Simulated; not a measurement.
All-electron atom: neutral roentgenium in [Rn] 5f14 6d10 7s1 (a chosen configuration; the ground configuration is not known).

Calculated with a radial shooting solver on a logarithmic mesh with Libxc functionals: scalar-relativistic Kohn-Sham, SCAN, spin-polarised, spherical densities, finite nucleus; open shells are filled with parallel spins first (spin-orbit coupling, left out, can overturn this in heavy ions); meta-GGA in the generalised Kohn-Sham scheme; Fermi nuclear charge, rms radius 6.05 fm (estimated from 0.836 A^(1/3) + 0.57 fm).

Energy parts (eV):
total: -1245956.02
kinetic: 1635973.27
electron-nucleus: -3309217.09
Hartree: 445571.27
exchange-correlation: -18283.47

Orbitals (lengths in bohr, moments of r in powers of bohr; <r^-3> diverges for s and p1/2):
orbital  occ.  eigenvalue (eV)  <r^-3>       <r>      <r^4>      <r^2>
1s up       1        -187659.6       -  0.009980  6.598e-08  0.0001452
1s down     1        -187659.6       -  0.009980  6.598e-08  0.0001452
2s up       1        -38070.35       -   0.04188  8.070e-06   0.002112
2s down     1        -38070.34       -   0.04188  8.070e-06   0.002112
2p up       3        -28787.32  111300   0.04204  9.645e-06   0.002180
2p down     3        -28787.31  111300   0.04204  9.645e-06   0.002180
3s up       1        -10189.43       -    0.1093  0.0002868    0.01373
3s down     1        -10189.43       -    0.1093  0.0002868    0.01373
3p up       3        -7704.225   29190    0.1186  0.0004211    0.01638
3p down     3        -7704.223   29190    0.1186  0.0004211    0.01638
3d up       5        -6160.825    2590    0.1095  0.0003402    0.01401
3d down     5        -6160.819    2590    0.1095  0.0003402    0.01401
4s up       1        -2898.152       -    0.2332   0.005366    0.06140
4s down     1        -2898.149       -    0.2332   0.005366    0.06140
4p up       3        -2092.711    8443    0.2609   0.008626    0.07728
4p down     3        -2092.705    8443    0.2609   0.008626    0.07728
4d up       5        -1502.721   706.5    0.2696    0.01054    0.08351
4d down     5        -1502.710   706.5    0.2696    0.01054    0.08351
4f up       7        -952.0039   165.3    0.2565   0.009685    0.07584
4f down     7        -951.9900   165.3    0.2565   0.009685    0.07584
5s up       1        -739.3486       -    0.4623    0.07888     0.2388
5s down     1        -739.3934       -    0.4623    0.07889     0.2388
5p up       3        -473.5842    2372    0.5326     0.1419     0.3180
5p down     3        -473.6296    2372    0.5326     0.1419     0.3180
5d up       5        -259.4047   175.9    0.6014     0.2453     0.4094
5d down     5        -259.4187   175.9    0.6014     0.2455     0.4095
5f up       7         -63.4973   29.39    0.7293     0.6539     0.6202
5f down     7         -63.4612   29.40    0.7294     0.6552     0.6204
6s up       1        -124.9107       -    0.9544      1.448      1.015
6s down     1        -125.1637       -    0.9559      1.460      1.018
6p up       3         -56.0068   442.1     1.203      3.862      1.621
6p down     3         -56.3894   441.0     1.203      3.876      1.624
6d up       5          -6.6160   16.12     1.870      33.09      4.146
6d down     5          -6.4848   16.78     1.837      30.37      3.987
7s up       1          -8.7609       -     2.589      91.55      7.608

The highest occupied level is 6d down at -6.485 eV. Summed over all electrons, <r^2> = 77.97 bohr^2, which gives a Langevin (diamagnetic) susceptibility term of -61.8 x 10^-6 cm^3/mol. The electron density at the nucleus is 3.695e+07 e/bohr^3 (large components only). The density falls to 0.001 e/bohr^3 at r = 4.34 bohr. Spin moment in Bohr magnetons: 1. The spin density at the nucleus is 1439 e/bohr^3 (1s 5, 2s 2, 3s 3, 4s 1, 5s 7, 6s 50, 7s 1371).

Empty levels of this run are not shown, since the potential may be unsettled where no density lies.

The calculation behind this took 0.25 s of wall time on one thread (processor not recorded).
